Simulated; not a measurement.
Problem. Isoelectronic series with 75 electrons, all held in the configuration [Xe] 4f14 5d5 6s2, which need not be the ground one along the series. Method: Dirac Kohn-Sham, PBE, spin-unpolarised, spherical densities, point nucleus; open shells fill j = l - 1/2 first; computed with a radial shooting solver on a logarithmic mesh with Libxc functionals. Total energies (hartree) and mean radii <r> (bohr):

ion    E (hartree)   5d5/2   5d3/2  6s1/2   4f7/2
Re     -16717.8420   1.990   1.896  3.088  0.5852
Os+    -17281.4501   1.733   1.673  2.715  0.5605
Ir2+   -17856.8301   1.570   1.523  2.454  0.5384
Pt3+   -18444.0665   1.450   1.410  2.255  0.5185
Au4+   -19043.2615   1.356   1.321  2.097  0.5005
Hg5+   -19654.5299   1.278   1.246  1.966  0.4839
Tl6+   -20277.9974   1.212   1.182  1.854  0.4687
Pb7+   -20913.7989   1.154   1.127  1.758  0.4546
Bi8+   -21562.0782   1.104   1.078  1.673  0.4415
Po9+   -22222.9881   1.059   1.034  1.598  0.4293
At10+  -22896.6901   1.018  0.9949  1.531  0.4178
Rn11+  -23583.3549  0.9813  0.9589  1.469  0.4071
Fr12+  -24283.1625  0.9476  0.9259  1.414  0.3970
Ra13+  -24996.3028  0.9166  0.8956  1.363  0.3874
Th15+  -26463.3926  0.8613  0.8413  1.272  0.3698
Pa16+  -27217.7757  0.8364  0.8169  1.231  0.3616
U17+   -27986.3599  0.8132  0.7941  1.193  0.3538
Np18+  -28769.3931  0.7914  0.7727  1.158  0.3465
Pu19+  -29567.1374  0.7709  0.7525  1.124  0.3394
Am20+  -30379.8700  0.7516  0.7334  1.093  0.3326
Cm21+  -31207.8841  0.7334  0.7154  1.063  0.3262

Estimate the row of Ac14+.

Solution. E (hartree) -25722.9758; 5d5/2 0.8879; 5d3/2 0.8675; 6s1/2 1.316; 4f7/2 0.3783.

Run times: 22 timed runs behind this needed 0.14 to 0.16 s of wall time each (median 0.14 s), on one thread (processor not recorded).
